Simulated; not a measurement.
Results of a calculation; reference values are marked as such.
Species: Ce34+. Configuration: [Ar] 3d6. Code: a radial shooting solver on a logarithmic mesh with Libxc functionals. Model: Dirac Kohn-Sham, PW91, spin-unpolarised, spherical densities, finite nucleus; open shells fill j = l - 1/2 first; Fermi nuclear charge, rms radius 4.8771 fm.

Normalised radial functions P(r) = r R(r) (large component), r in bohr:

```
   r/bohr * 3s1/2, o 3p3/2, + 3d3/2 (the largest magnitude, 2.21, reaches the edge; | marks zero, & curves that meet)
 0.002541                             &    *
 0.002865                             &    *
  0.00323                             &     *
 0.003642                             &     *
 0.004107                             &     *
  0.00463                             +o     *
 0.005221                             +o     *
 0.005886                             +o      *
 0.006637                             +o      *
 0.007483                             +o       *
 0.008437                             + o      *
 0.009513                             + o      *
  0.01073                             +  o      *
  0.01209                             +  o      *
  0.01363                             +   o    *
  0.01537                             +    o   *
  0.01733                             +    o  *
  0.01954                             |+    o*
  0.02204                             |+    * o
  0.02484                             |+  *    o
  0.02801                             |+*       o
  0.03158                            *| +        o
  0.03561                          *  | +          o
  0.03983                       *     |  +          o
  0.04491                    *        |   +          o
  0.05063                 *           |    +         o
  0.05709               *             |      +        o
  0.06437              *              |       +      o
  0.07258             *               |         +   o
  0.08183              *              |          o+
  0.09226                *            |       o      +
    0.104                    *        |   o            +
   0.1173                          * o|                   +
   0.1322                      o      |  *                  +
   0.1491                 o           |        *              +
   0.1681           o                 |               *        +
   0.1895       o                     |                    *    +
   0.2137    o                        |                        *+
    0.241   o                         |                       +  *
   0.2717   o                         |                     +   *
   0.3063      o                      |                  +    *
   0.3454          o                  |               +   *
   0.3894              o              |           +  *
   0.4391                  o          |       +  *
    0.495                      o      |     +*
   0.5582                         o   |  +*
   0.6293                           o | &
   0.7096                            o|&
      0.8                             &
    0.902                             &
    1.017                             &
    1.147                             &
    1.293                             &
    1.458                             &
    1.644                             &
```

3s1/2: eigenvalue -2727.7 eV, 2 radial nodes at r = 0.0305, 0.126 bohr, <r> = 0.266 bohr, 90 % of the charge inside 0.389 bohr. 3p3/2: eigenvalue -2487.6 eV, 1 radial node at r = 0.114 bohr, <r> = 0.265 bohr, 90 % of the charge inside 0.394 bohr. 3d3/2: eigenvalue -2256.1 eV, 0 radial nodes, <r> = 0.233 bohr, 90 % of the charge inside 0.360 bohr.

Cost: the run behind this needed 0.09 s on one thread (processor not recorded).
